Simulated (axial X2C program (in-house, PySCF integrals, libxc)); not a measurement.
## Spin–orbit effects down a group: molecules with Cl, HF

All values come from calculations with an axial X2C code built on PySCF integrals, spin-free (one-electron X2C) or two-component (2c: spin–orbit coupling with atomic mean-field Coulomb and Gaunt terms, which also bring small scalar terms), in Dyall basis sets with cores contracted in-house; open shells are unrestricted.

Basis sets: At dyall-cv3z, Br dyall-cv3z, Cl dyall-av3z, I dyall-cv3z, Ts dyall-cv3z.

```
molecule  spin-free state  Re (Å)  ωe (cm⁻¹)  De (eV)  2c state  Re 2c (Å)  ωe 2c (cm⁻¹)  De 2c (eV)
    BrCl   M_S = 0, Λ = 0   2.127      485.3     0.72     Ω = 0      2.129         483.0        0.51
     ICl   M_S = 0, Λ = 0   2.313      421.2     0.83     Ω = 0      2.322         411.2        0.52
    AtCl   M_S = 0, Λ = 0   2.408      384.4     0.79     Ω = 0      2.476         332.6        0.40
    TsCl   M_S = 0, Λ = 0   2.523      355.2     0.84     Ω = 0      2.710         273.9        1.18
```

Task: Work out the shifts from the spin-free to the two-component result.

Result: 

```json
{"molecule": "BrCl", "2c state": "Ω = 0", "ΔRe (Å)": "0.002", "Δωe (cm⁻¹)": "-2.3", "ΔDe (eV)": "-0.21"}
{"molecule": "ICl", "2c state": "Ω = 0", "ΔRe (Å)": "0.009", "Δωe (cm⁻¹)": "-10.0", "ΔDe (eV)": "-0.31"}
{"molecule": "AtCl", "2c state": "Ω = 0", "ΔRe (Å)": "0.068", "Δωe (cm⁻¹)": "-51.8", "ΔDe (eV)": "-0.39"}
{"molecule": "TsCl", "2c state": "Ω = 0", "ΔRe (Å)": "0.187", "Δωe (cm⁻¹)": "-81.3", "ΔDe (eV)": "0.34"}
```

Shifts of one unit in the last digit are rounding.

Each entry is the lowest single determinant of a limited PBE0 search at one distance. De goes to single-determinant-based atoms at the same level (for ions the charge split of lowest energy) and is withheld (n/a) where an atom does not fit its ground term or J level. Main or longest-lived isotopes.

Cost: 8 timed runs behind this (inputs of 2 atoms) took 0.76 to 6.4 s of wall time each (median 3.6 s), on one thread of various Arm Neoverse and Intel Xeon processors. The hosts were shared, so the times are rough.
